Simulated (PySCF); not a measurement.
All values below come from ωB97X-D3(BJ)/def2-TZVP // PBE0-D3(BJ)/def2-TZVP run with PySCF. Isolated molecules, 0 K electronic values unless said otherwise. One relaxed conformer stands for a flexible species; it need not be the lowest. Excitations are Tamm–Dancoff values on a coarser integration grid. The basis has no diffuse functions, so Rydberg states are missing or too high.

Reference species (SMILES): `BBC#N` (neutral, multiplicity 1).

S1 oscillator strength: 0.002
T1 excitation (TDA): 4.01 eV
S1–T1 gap (TDA): 0.49 eV

Changed species: `B=C=BN`.

**Question.** Predict the effect on the S1 oscillator strength, T1 excitation (TDA) and S1–T1 gap (TDA).

**Answer.** the S1 oscillator strength hardly moves; the T1 excitation (TDA) falls by 0.77 eV, to 3.24 eV; the S1–T1 gap (TDA) falls by 0.29 eV, to 0.20 eV.
